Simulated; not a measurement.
CuCp(CO) (C6H5CuO). Total charge 0; triplet. Geometry PBE-D4/def2-SVP, that of the neutral singlet; atoms count from 1.

```
atom   x (Å)   y (Å)   z (Å)
 Cu1   0.525   0.546   0.730
  C2   0.366  -1.348  -0.379
  C3   0.549  -0.275  -1.312
  C4  -0.565   0.621  -1.181
  C5  -1.435   0.100  -0.167
  C6  -0.860  -1.117   0.329
  H7   1.040  -2.203  -0.239
  H8   1.387  -0.163  -2.011
  H9  -0.727   1.537  -1.763
 H10  -2.380   0.548   0.164
 H11  -1.288  -1.763   1.106
 C12   1.406   1.460   1.958
 O13   1.983   2.056   2.764
```

At PBE-D4/def2-TZVP a singlet of charge 0 lies 3.72 eV below the triplet at the same geometry.

Problem. Estimate the Mulliken populations from the PBE/def2-TZVP orbitals of the program.

Solution. 
| atom | charge (e) | spin (α − β) | d electrons |
| --- | --- | --- | --- |
| Cu1 | 0.07 | 0.60 | 9.65 |
| C2 | -0.12 | 0.08 | – |
| C3 | -0.12 | 0.10 | – |
| C4 | -0.08 | 0.32 | – |
| C5 | -0.14 | -0.07 | – |
| C6 | -0.08 | 0.34 | – |
| H7 | 0.13 | 0.00 | – |
| H8 | 0.13 | 0.00 | – |
| H9 | 0.13 | -0.01 | – |
| H10 | 0.13 | 0.00 | – |
| H11 | 0.13 | -0.01 | – |
| C12 | -0.10 | 0.41 | – |
| O13 | -0.09 | 0.25 | – |
Mulliken values depend strongly on the basis.

Problem. Where does the spin sit?

Solution. Summed by element: Cu 0.60, C 1.17, H -0.02, O 0.25, of 2 unpaired in all. Largest on single atoms: Cu1 0.60, C12 0.41, C6 0.34.

Problem. And the Mayer bond orders between heavy atoms (over 0.3)?

Solution. Cu1–C4 0.36 (2.20 Å); Cu1–C6 0.37 (2.20 Å); Cu1–C12 1.18 (1.77 Å); C2–C3 1.38 (1.43 Å); C2–C6 1.11 (1.43 Å); C3–C4 1.11 (1.43 Å); C4–C5 1.26 (1.43 Å); C5–C6 1.24 (1.43 Å); C12–O13 2.20 (1.16 Å).
